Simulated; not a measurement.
Species: neutral hydrogen. Configuration: 2p1 (not the ground configuration).

Method: non-relativistic Kohn-Sham, LDA (Slater exchange, Perdew-Wang correlation), spin-polarised, spherical densities, point nucleus; open shells are filled with parallel spins first; computed with a radial shooting solver on a logarithmic mesh with Libxc functionals.

Energy parts (eV):
part                  energy
total                 -3.379
kinetic                3.236
electron-nucleus      -6.635
Hartree                2.419
exchange-correlation  -2.399

Orbitals (lengths in bohr, moments of r in powers of bohr):
| orbital | occ. | eigenvalue (eV) | <r^4> | <r> |
|---|---|---|---|---|
| 1s up | 0 | -11.1039 | 26.75 | 1.565 |
| 2p up | 1 | -1.7122 | 1819 | 5.107 |

The highest occupied level is 2p up at -1.712 eV. The configuration is held as typed, so some empty levels lie below it. Spin moment in Bohr magnetons: 1. Summed over all electrons, <r^2> = 31.23 bohr^2, which gives a Langevin (diamagnetic) susceptibility term of -24.7 x 10^-6 cm^3/mol.

Time and hardware: the run behind this took 0.05 s (wall time) on one thread (processor not recorded).
